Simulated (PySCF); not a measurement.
Ga(F)(OH)2(SH2) (FGaH₄O₂S), SMILES S.[OH][Ga]([F])[OH] (of its parts, which are bonded in the computed structure), neutral, multiplicity 1.

Geometry: B3LYP-D3(BJ)/def2-SVP. The structure was generated by enumeration; whether it is a known compound was not checked. One conformer was computed; it need not be the lowest.

Two levels are set side by side: TDA-PBE/def2-SVPD (PySCF) and TDA-M06-2X/def2-SVPD (PySCF). Vertical, same geometry. The lowest singlet is HOMO→LUMO 98 % with PBE and HOMO→LUMO+1 75 % with the other functional; states are paired by order. Differences are taken from unrounded values.

| quantity | TDA-PBE |
|---|---|
| lowest singlet excitation (eV) | 5.47 |
| lowest triplet excitation (TDA) (eV) | 5.22 |
| first bright state (f over 0.05) (eV) | 5.65 |
| its oscillator strength | 0.10 |

Q: These are the TDA-PBE values. What does TDA-M06-2X give? (An estimate is asked for; the answer gives what the named calculation found.)

A: 
```json
[
 {"quantity": "lowest singlet excitation (eV)", "TDA-M06-2X": "6.79", "TDA-PBE minus TDA-M06-2X": "-1.32"},
 {"quantity": "lowest triplet excitation (TDA) (eV)", "TDA-M06-2X": "6.46", "TDA-PBE minus TDA-M06-2X": "-1.24"},
 {"quantity": "first bright state (f over 0.05) (eV)", "TDA-M06-2X": "7.14", "TDA-PBE minus TDA-M06-2X": "-1.48"},
 {"quantity": "its oscillator strength", "TDA-M06-2X": "0.18", "TDA-PBE minus TDA-M06-2X": "-0.08"}
]
```

Functionals without exact exchange tend to place singlet excitations lower, as here. Differences between two approximate levels are no errors against the true value.

Rough cost on one machine, each run with all the roots and properties that it gave: TDA-M06-2X against TDA-PBE about 9 times.
